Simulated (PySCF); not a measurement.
Molecule: `[F][GeH2][C@H](F)[GeH3]`, CH$_{6}$F$_{2}$Ge$_{2}$.

Atom-mapped SMILES (the numbers label the heavy atoms): `[F:1][GeH2:2][C@H:3]([F:4])[GeH3:5]`. Hydrogens are named by the atom that carries them. Ha(Ge2) is pro-R; Hb(Ge2) is pro-S.

Geometry PBE0-D3(BJ)/def2-SVP throughout; GIAO in PySCF, gas phase, one conformer, non-relativistic; equivalent atoms averaged; basis pcSseg-1.

Problem. How do the shifts δ (against CFCl3, GeMe4, TMS at the same level) depend on the functional? (ppm; last column core-seconds on 1 thread of an x86-64 server CPU, shared host)

Solution. 
```
functional                    kind      F1      F4    Ge2     Ge5    C3  Hb(Ge2)  Ha(Ge2)  H(C3)  H(Ge5)  core-s
        HF            Hartree–Fock  -209.3  -269.7  -17.9  -189.2  67.7     5.16     4.97   4.92    4.02     7.3
       LDA                     LDA  -266.4  -318.1   29.7  -260.3  92.8     6.22     5.86   6.09    4.52      16
       PBE                     GGA  -258.3  -307.6    6.3  -242.9  88.2     5.86     5.51   5.81    4.26      18
      BLYP                     GGA  -254.3  -303.0   -7.2  -247.6  91.0     5.80     5.45   5.77    4.21      18
      BP86                     GGA  -257.9  -307.7    6.9  -243.9  88.8     5.90     5.56   5.83    4.31      18
      OPBE                     GGA  -249.8  -297.9    3.9  -220.4  81.8     5.67     5.35   5.61    4.18      18
       KT2                     GGA  -265.6  -312.2    4.9  -240.9  84.4     5.80     5.46   5.82    4.23      18
       KT3                     GGA  -254.2  -299.4  -11.0  -227.4  82.5     5.52     5.20   5.59    4.03      19
     B97-D                     GGA  -247.7  -296.4   -5.1  -234.6  87.3     5.78     5.44   5.73    4.24      18
     B3LYP           global hybrid  -244.5  -294.5   -3.4  -232.1  85.7     5.64     5.34   5.55    4.18      12
      PBE0           global hybrid  -245.2  -296.0    7.6  -224.0  81.8     5.65     5.37   5.52    4.22      12
  mPW1PW91           global hybrid  -244.1  -294.8    7.9  -221.2  82.0     5.63     5.35   5.50    4.21      12
      WP04           global hybrid  -233.1  -280.0  -26.6  -206.7  88.1     5.05     4.81   5.25    3.74      27
     B97-2           global hybrid  -241.1  -290.9    0.3  -220.6  81.7     5.59     5.30   5.49    4.18      26
 BHandHLYP           global hybrid  -230.9  -283.8   -5.2  -213.5  78.7     5.43     5.19   5.29    4.11      28
 CAM-B3LYP  range-separated hybrid  -236.8  -289.9    7.2  -228.7  83.6     5.61     5.35   5.48    4.19      39
   wB97X-D  range-separated hybrid  -237.9  -292.0   10.1  -222.1  80.5     5.57     5.32   5.42    4.20      37
   LC-wPBE  range-separated hybrid  -227.6  -282.6   23.8  -217.2  79.5     5.52     5.30   5.38    4.17      50
```

Problem. Which nucleus moves most, in ppm?

Solution. Ge5 (germanium bonded to C, 3 H): from -260.3 ppm with LDA to -189.2 ppm with HF. The smallest spread is 0.78 ppm, at H(Ge5). Proton shifts span only some 12 ppm, so a few tenths of a ppm matter as much there as several ppm in carbon.

Relativistic effects, spin–orbit coupling among them, are left out; they matter for Ge and for the light atoms bonded to it.
